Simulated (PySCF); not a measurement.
All of these have the formula C5H6N2. Computed with TDDFT CAM-B3LYP/def2-SVPD, vertical, gas phase, core orbitals frozen in the response in PySCF. Geometries: GFN2-xTB; one conformer of each isolated species. Triplets are in the Tamm–Dancoff approximation.

A. `CN[C@@H]1C=C1C#N`
B. `Nc1cccnc1`
C. `C=C(N=C)CC#N`
D. `Cc1cccnn1`

Lowest singlet levels (six at most, fewer where fewer were computed) with oscillator strengths:

1. 4.37 eV (f 0.001); 5.63 eV (f 0.084); 5.68 eV (f 0.045); 6.35 eV (f 0.003); 6.52 eV (f 0.002); 6.75 eV (f 0.001); T1 3.43 eV
2. 4.48 eV (f 0.035); 6.27 eV (f 0.093); 6.55 eV (f 0.140); 7.12 eV (f 0.088); 7.47 eV (f 0.010); 7.61 eV (f 0.017); T1 3.48 eV
3. 4.81 eV (f 0.068); 5.07 eV (f 0.004); 5.69 eV (f 0.061); 5.82 eV (f 0.126); 5.86 eV (f 0.004); 6.62 eV (f 0.000); T1 3.74 eV
4. 3.63 eV (f 0.004); 4.26 eV (f 0.000); 5.68 eV (f 0.033); 6.09 eV (f 0.000); 6.52 eV (f 0.026); 6.69 eV (f 0.005); T1 2.87 eV

Task: Match each spectrum to its molecule.

Result: 1 = A, 2 = C, 3 = B, 4 = D.
- A: S1 at 4.37 eV, HOMO→LUMO (92%); Löwdin shares by element: HOMO nitrogen 57% or more, carbon 19% or more, hydrogen 5% or more (atoms not listed hold the other 19%); LUMO carbon 70% or more, nitrogen 19% or more; HOMO -8.39 and LUMO -0.75 eV.
- B: S1 at 4.81 eV, HOMO→LUMO (92%); Löwdin shares by element: HOMO carbon 44% or more, nitrogen 27% or more (atoms not listed hold the other 29%); LUMO carbon 52% or more, nitrogen 21% or more (atoms not listed hold the other 27%); HOMO -7.47 and LUMO 0.47 eV.
- C: S1 at 4.48 eV, HOMO→LUMO (78%), HOMO-1→LUMO (14%); Löwdin shares by element: HOMO carbon 56% or more, nitrogen 31% or more; LUMO carbon 53% or more, nitrogen 24% or more (atoms not listed hold the other 23%); HOMO -8.63 and LUMO -0.29 eV.
- D: S1 at 3.63 eV, HOMO→LUMO (98%); Löwdin shares by element: HOMO nitrogen 77%, carbon 15% or more; LUMO carbon 41% or more, nitrogen 37% (atoms not listed hold the other 22%); HOMO -7.98 and LUMO -0.28 eV; point group Cs, 2 of its 6 listed states under f = 0.0005.
A and C have S1 within 0.12 eV of each other; their strongest listed levels stand at 5.63 eV (f 0.084) and 6.55 eV (f 0.140).

Timing: 4 timed runs behind this (TDDFT CAM-B3LYP/def2-SVPD; inputs of 13 atoms) took 32 to 69 s of wall time each, on one thread of AMD EPYC or Arm Neoverse N1 (where recorded). Some hosts were shared with other jobs.
